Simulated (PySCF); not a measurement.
C$_{4}$H$_{5}$Si, charge +1, singlet, geometry from GFN2-xTB (a state made from the parent by changing its charge). Base run: PBE0/6-31G, TDDFT run with PySCF.

The PySCF input:
```python
from pyscf import gto, scf, dft, tdscf

mol = gto.Mole()
mol.atom = '''
    C    -0.585486   -1.343068   -0.017733
    C     0.727332   -1.115020   -0.208181
    Si    1.003753    0.746869   -0.098263
    C    -0.832177    1.037007    0.218445
    C    -1.439926   -0.163993    0.216012
    H    -1.028383   -2.326814   -0.028481
    H     1.446613   -1.896600   -0.387501
    H     2.162379    1.608975   -0.211687
    H    -1.352792    1.966410    0.378317
    H    -2.498823   -0.297697    0.373779
'''
mol.basis = '6-31g'
mol.charge = 1
mol.spin = 0
mol.verbose = 4
mol.build()

mf = dft.RKS(mol)
mf.xc = 'pbe0'
mf.kernel()
td = mf.TDDFT()
td.nstates = 5
td.kernel()
td.analyze()
```

Each row names what was changed in the base input (with any setting that the change needs).

```tsv
change	first excitation (eV)	oscillator strength of the first	second (eV)	core-seconds (rough)	outcome
base	1.41	0.000	3.69	100	converged
nstates = 15	1.41	0.000	3.69	90	converged
states = triplets; response = Tamm-Dancoff	0.81	-	3.29	30	converged
functional = blyp	1.12	0.000	3.32	30	converged
functional = wb97x	1.73	0.000	3.90	200	converged
functional = m062x	-	-	-	-	cut at the time limit
functional = b3lyp	1.32	0.000	3.62	90	converged
response = Tamm-Dancoff	1.52	0.000	3.71	40	converged
nstates = 10	1.41	0.000	3.69	90	converged
functional = pbe	1.16	0.000	3.31	30	converged
```

An iterative solver can miss low states, so a row lists the states that it found.
